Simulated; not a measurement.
Reaction (redistribution): `BOC[SiH2]Cl` + `[GeH3][SnH3]` → `Cl[SiH2][SnH3]` + `BO[CH2][GeH3]`

Computed with an electronic-structure code on PBE0-D4/def2-TZVP structures; ΔE is electronic, products minus reactants. CCSD(T)/CBS is the MP2 limit (def2-TZVPP, def2-QZVPP) plus CCSD(T) − MP2 in def2-TZVPP, frozen cores. Functionals use def2-TZVPP. B3LYP here is the variant with VWN-RPA as its local correlation; programs differ in this. Elements past krypton have def2 core potentials. For Ge, Sn outer-core shells are correlated without core-valence functions, which leaves a few kJ/mol of doubt a bond. Scalar relativity is left out up to krypton. One conformer a species, not always the lowest.

| level | ΔE (kJ/mol) |
| --- | --- |
| PBE-D4 | 34.8 |
| r2SCAN-D4 | 38.9 |
| B3LYP-D4 | 39.5 |
| HF/def2-TZVPP | 43.5 |
| CCSD/def2-TZVPP | 37.3 |
| CCSD(T)/def2-TZVPP | 36.4 |
| HF/def2-QZVPP | 44.2 |
| HF/CBS(def2) | 44.3 |

Task: What does CCSD(T)/CBS give? (An estimate is asked.)

Result: The calculation gave: +37.7 kJ/mol. The listed levels differ from it by -2.9, 1.2, 1.8, 5.8, -0.4, -1.3, 6.5, 6.6 kJ/mol.

Largest T1 diagnostic among the species: 0.013.

In def2-TZVPP, CCSD(T) changes the Hartree–Fock value by −7.1 kJ/mol (the triples alone add −0.9 kJ/mol) and MP2 changes it by −5.6 kJ/mol.

CCSD(T)/CBS has its own doubt, a few kJ/mol and more with outer-core shells, so smaller differences from it don't rank the levels.

Wall-clock times of runs on species here (8 to 11 atoms): PBE-D4/def2-TZVPP single point (4 runs), 1.9 to 3.2 s each; r2SCAN-D4/def2-TZVPP single point (4 runs), 3.3 to 7 s each; PBE0-D4/def2-TZVP relaxation (4 runs), 10 to 38 s each; CCSD(T)/def2-TZVPP single point (4 runs), 56 s to 2.9 min each. They ran on 2 to 4 threads of Arm Neoverse V1 or Arm Neoverse V2 (where recorded). Some hosts were shared, so the times are rough. The program was a development build.
